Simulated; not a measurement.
Reactions of C$_{3}$H$_{9}$MgN, SMILES `C[CH](C)[Mg][NH2]`.

Computed with an electronic-structure code on PBE0-D4/def2-TZVP structures; ΔE is electronic, products minus reactants. CCSD(T)/CBS is the MP2 limit (def2-TZVPP, def2-QZVPP) plus CCSD(T) − MP2 in def2-TZVPP, frozen cores. This one scheme is used for every species, atoms too. Functionals use def2-TZVPP. Open shells (•) are unrestricted, without spin–orbit coupling. Spin–orbit coupling would lower the free atoms: a little for C. Elements past krypton have def2 core potentials. For Mg, Sb outer-core shells are correlated without core-valence functions, so the limit isn't a true one: a few kJ/mol of doubt a bond, and 10 to 20 or more in all where bonds break to atoms. Each species was taken in one conformer, which may not be the lowest.

```json
{"reaction": "`C[CH](C)[Mg][NH2]` → 3 C• + 9 H• + Mg (atom) + N•", "ωB97M-V (kJ/mol)": "4961", "ωB97X-V (kJ/mol)": "4967"}
{"reaction": "`C[CH](C)[Mg][NH2]` + HCl → `C[CH](C)[Mg][Cl]` + NH₃", "ωB97M-V (kJ/mol)": "-153", "ωB97X-V (kJ/mol)": "-154"}
{"reaction": "`C[CH](C)[Mg][NH2]` + HCl → `[NH2][Mg][Cl]` + propane", "ωB97M-V (kJ/mol)": "-250", "ωB97X-V (kJ/mol)": "-255"}
{"reaction": "`C[CH](C)[Mg][NH2]` → `C[CH]C`• + `[NH2][Mg]`•", "ωB97M-V (kJ/mol)": "232", "ωB97X-V (kJ/mol)": "223"}
{"reaction": "`C[CH](C)[Mg][NH2]` + propane → `C[CH](C)[Mg][CH](C)C` + NH₃", "ωB97M-V (kJ/mol)": "106", "ωB97X-V (kJ/mol)": "109"}
{"reaction": "`C[CH](C)[Mg][NH2]` + H–F → `[NH2][Mg][F]` + propane", "ωB97M-V (kJ/mol)": "-227", "ωB97X-V (kJ/mol)": "-234"}
{"reaction": "`C[CH](C)[Mg][NH2]` + `NB(N)O` → `CC(C)OB(N)N` + `[NH2][MgH]`", "ωB97M-V (kJ/mol)": "12", "ωB97X-V (kJ/mol)": "6"}
{"reaction": "`C[CH](C)[Mg][NH2]` + H₂O → `C[CH](C)[Mg][OH]` + NH₃", "ωB97M-V (kJ/mol)": "-67", "ωB97X-V (kJ/mol)": "-69"}
{"reaction": "`C[CH](C)[Mg][NH2]` + `C[O][SbH][CH](C)C` → `C[CH](C)[Mg][CH](C)C` + `C[O][SbH][NH2]`", "ωB97M-V (kJ/mol)": "78", "ωB97X-V (kJ/mol)": "78"}
{"reaction": "`C[CH](C)[Mg][NH2]` → `[CH3][Mg][N](C)C`", "ωB97M-V (kJ/mol)": "44", "ωB97X-V (kJ/mol)": "41"}
```

(1) Give the CCSD(T)/CBS values in the same order. (An estimate is asked.)

Largest T1 diagnostic: 0.014, for `C[O][SbH][NH2]`.

Results:

(1) The calculation gave: 4974, -151, -246, 243, 103, -221, 25, -66, 82, 46 kJ/mol.

Wall-clock times of runs on species here (2 to 21 atoms): PBE0-D4/def2-TZVPP single point (19 runs), 0.15 to 10 s each on 2 to 4 threads, plus one NVIDIA H100 GPU for 3 of the runs; wB97M-V/def2-TZVPP single point (19 runs), 0.55 to 15 s each on 2 to 4 threads, plus one NVIDIA H100 GPU for 3 of the runs; PBE0-D4/def2-TZVP relaxation (19 runs), 0.65 to 80 s each on 2 to 4 threads, plus one NVIDIA H100 GPU for 3 of the runs; PBE0-D4/def2-TZVP vibrational analysis (15 runs), 0.8 s to 3.7 min each on 2 to 4 threads. They ran on various AMD EPYC and Arm Neoverse processors (where recorded). Some hosts and some GPUs were shared, and the program was a development build.
